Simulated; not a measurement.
All-electron atom: Li+ in [He]. All-electron calculation, non-relativistic Kohn-Sham, PBE, spin-polarised, spherical densities, point nucleus. Program: a radial shooting solver on a logarithmic mesh with Libxc functionals.

X-ray form factor f0, the Fourier transform of the density (f0(0) = 2):

| sin(theta)/lambda (1/angstrom) | f0 (electrons) |
|---|---|
| 0.05 | 1.983 |
| 0.1 | 1.934 |
| 0.15 | 1.857 |
| 0.2 | 1.756 |
| 0.25 | 1.640 |
| 0.3 | 1.514 |
| 0.4 | 1.255 |
| 0.5 | 1.015 |
| 0.6 | 0.808 |
| 0.8 | 0.505 |
| 1 | 0.317 |
| 1.25 | 0.183 |
| 1.5 | 0.110 |
| 2 | 0.045 |

Run time: the run behind this took 0.04 s on one thread of Arm Neoverse V2. The host was shared with other jobs, which can slow a run.
